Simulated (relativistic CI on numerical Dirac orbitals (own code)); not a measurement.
# Ac XIII: q coefficients and field-shift factors

Computed by Dirac-Coulomb-Breit CI, KLI orbitals optimised for each configuration, derivatives by finite differences, unscaled Slater integrals, QED left out (own radial code, finite nucleus).

Configurations in the expansion (outside the closed core [Kr] 4d10 4f14): 5s2 5p6 5d9, 5s2 5p6 5d8 5f, 5s2 5p6 5d8 6s, 5s2 5p5 5d10, 5s2 5p6 5d8 6p, 5s2 5p6 5d7 6s2, 5s2 5p6 5d7 6s 6p, 5s 5p6 5d10. Levels of other configurations are missing.

With x = (α/α₀)² − 1 an excitation energy changes as ω = ω₀ + qx; K = 2q/ω₀ is the relative enhancement. Terms are leading LS components, so labels can repeat. The field-shift factor is F = δν/δ⟨r²⟩ for the transition from the lowest level.

Lowest level 5s2 5p6 5d9 2D_5/2.

| Level | ω₀ (cm⁻¹) | q (cm⁻¹) | K | F (GHz/fm²) |
| --- | --- | --- | --- | --- |
| 5s2 5p6 5d9 2D_3/2 | 52554 | 51480 | 1.96 | 6.18 |
| 5s2 5p6 5d8 6s 4F_9/2 | 462290 | -239500 | -1.04 | 633 |
| 5s2 5p6 5d8 6s 2F_7/2 | 473534 | -233100 | -0.984 | 618 |
| 5s2 5p6 5d8 6s 2D_5/2 | 480330 | -239200 | -0.996 | 629 |
| 5s2 5p6 5d8 6s 2D_3/2 | 484588 | -235200 | -0.971 | 623 |
| 5s2 5p6 5d8 6s 4P_1/2 | 509878 | -231500 | -0.908 | 630 |
| 5s2 5p6 5d8 6s 4F_7/2 | 516715 | -187300 | -0.725 | 630 |
| 5s2 5p6 5d8 6s 4F_5/2 | 516980 | -186400 | -0.721 | 635 |
| 5s2 5p6 5d8 6s 4P_3/2 | 530493 | -186900 | -0.705 | 639 |
| 5s2 5p6 5d8 6s 4P_5/2 | 532379 | -184600 | -0.694 | 628 |
| 5s2 5p6 5d8 6s 2P_3/2 | 540165 | -183400 | -0.679 | 627 |
| 5s2 5p6 5d8 6s 2G_9/2 | 542648 | -188500 | -0.695 | 633 |
| 5s2 5p6 5d8 6s 2G_7/2 | 544503 | -185900 | -0.683 | 629 |

At this charge energies of transitions that change n are usually good to better than 1 %, and those within a shell (Δn = 0) to a few per cent. Levels and lines within the n = 5 or 6 shells can be off by up to 10 % or somewhat more, and those that change n by about 2 %, since core polarisation is missing.
